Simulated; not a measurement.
Results of a calculation; reference values are marked as such.
All-electron atom: Og in [Rn] 5f14 6d10 7s2 7p6 (a chosen configuration; the ground configuration is not known). Level of theory: Dirac Kohn-Sham, LDA (Slater exchange, Perdew-Wang correlation), spin-unpolarised, spherical densities, finite nucleus; Fermi nuclear charge, rms radius 6.14 fm (estimated from 0.836 A^(1/3) + 0.57 fm) (a radial shooting solver on a logarithmic mesh with Libxc functionals).

X-ray form factor f0, the Fourier transform of the density (f0(0) = 118):

sin(theta)/lambda (1/angstrom),f0 (electrons)
0.05,116.267
0.1,111.875
0.15,106.324
0.2,100.624
0.25,95.171
0.3,90.065
0.4,80.920
0.5,73.097
0.6,66.414
0.8,55.731
1,47.717
1.25,40.367
1.5,35.003
2,27.203

Timing: the run behind this needed 0.27 s on one thread (processor not recorded).
